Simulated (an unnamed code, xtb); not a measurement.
## Relative energy of two isomers of C4H5FOSi

We compare X, `OC1=CC=C[Si@@H]1F`, a singlet, with Y, `OC1=C[Si@@H](F)C=C1`, a singlet. Both are isolated molecules in the gas phase, relaxed with PBE-D3(BJ)/def2-SVP; the shapes shown needn't be the lowest conformers.

X (Å):

```xyz
12

C    -1.3337    0.1824   -0.0295
C    -0.7583    1.3371    0.4200
C     0.6926    1.4613    0.1646
C     1.3549    0.4638   -0.4963
F    -0.2229   -1.3268   -2.3072
O    -2.6515   -0.0973    0.1205
Si    0.0909   -0.8665   -0.7572
H    -2.8512   -0.9373   -0.3306
H    -1.3213    2.1347    0.9297
H     1.2077    2.3708    0.5222
H     2.4329    0.4959   -0.7010
H     0.2945   -2.1471    0.0022
```

Y (Å):

```yaml
atoms:
  - { symbol: C, position_ang: [-1.3064, -0.0178, -0.1333] }
  - { symbol: C, position_ang: [-1.0062, 1.2278, 0.3405] }
  - { symbol: C, position_ang: [1.0653, -0.2950, -0.6037] }
  - { symbol: C, position_ang: [-0.1693, -0.8494, -0.6500] }
  - { symbol: F, position_ang: [1.6917, 1.7369, 1.4403] }
  - { symbol: O, position_ang: [-2.5587, -0.5309, -0.1658] }
  - { symbol: Si, position_ang: [0.8133, 1.4510, 0.0785] }
  - { symbol: H, position_ang: [-2.5213, -1.4335, -0.5349] }
  - { symbol: H, position_ang: [-1.7809, 1.9038, 0.7237] }
  - { symbol: H, position_ang: [1.2171, 2.5302, -0.8843] }
  - { symbol: H, position_ang: [1.9645, -0.8175, -0.9596] }
  - { symbol: H, position_ang: [-0.3836, -1.8624, -1.0436] }
```

Energies in hartree; the thermal terms are from GFN2-xTB frequencies at re-optimised GFN2-xTB minima (ideal gas, soft modes damped towards free rotors, one conformer each, 298.15 K, 1 atm) and include the zero-point energy:

```
                              X           Y
E, CCSD(T)/def2-SVP  −618.341018  −618.351204
    E, MP2/def2-SVP  −618.261375  −618.271974
  E, MP2/def2-TZVPP  −619.011669  −619.023229
  zero-point energy     0.078709     0.078582
       H(298 K) − E     0.087051     0.086818
       G(298 K) − E     0.047164     0.047139
```

Problem. Correct the CCSD(T) difference for the basis set by the MP2 change, then work out ΔE, ΔE₀, ΔH and ΔG for X → Y in kcal/mol (1 Eh = 627.51 kcal/mol) and the equilibrium ratio [Y]/[X].

Solution. 1. Differences Y − X: CCSD(T) −0.010186, MP2 in the small set −0.010599, MP2 in the large set −0.011560 Eh.
2. ΔE = −0.010186 + (−0.011560 − (−0.010599)) = −0.011147 Eh = −6.99 kcal/mol.
3. ΔE₀ = ΔE + ΔZPE = −0.011147 + (−0.000127) Eh = −7.07 kcal/mol.
4. ΔH = ΔE + (−0.000233) Eh = −7.14 kcal/mol.
5. ΔG = ΔE + (−0.000025) Eh = −7.01 kcal/mol, so ΔS = (ΔH − ΔG)/T = −1.8 J/(mol K).
6. kT = 0.9442 mEh, so K = [Y]/[X] = exp(−ΔG/kT) = exp(+11.83) ≈ 1.4 × 10^5.

Structure Y is favoured at this temperature. An error of 1 kcal/mol in ΔG would change K by a factor of 5.4. Mirror images and further conformers aren't counted.

As drawn, both hold the same kinds of bond in the same numbers.

Other levels gave ΔE = −2.8 (GFN2-xTB); −4.3 (HF/STO-3G, GFN2-xTB geometries); −6.0 (r2SCAN-D4/def2-SVP, GFN2-xTB geometries); −4.8 (PBE-D3(BJ)/def2-SVP); −7.3 (HF/def2-SVP); −6.7 (MP2/def2-SVP); −6.4 (CCSD(T)/def2-SVP) kcal/mol. The correlated steps freeze 11 core orbitals. Programs: unnamed code, xtb 6.7.1.

Wall time of the runs with 12 atoms in the input: unnamed code (10 runs), 0.78 to 63 s each. They ran on 2 threads of AMD EPYC (Zen 3). The times give a sense of scale. The hosts were shared with other jobs. The unnamed code was a development build.
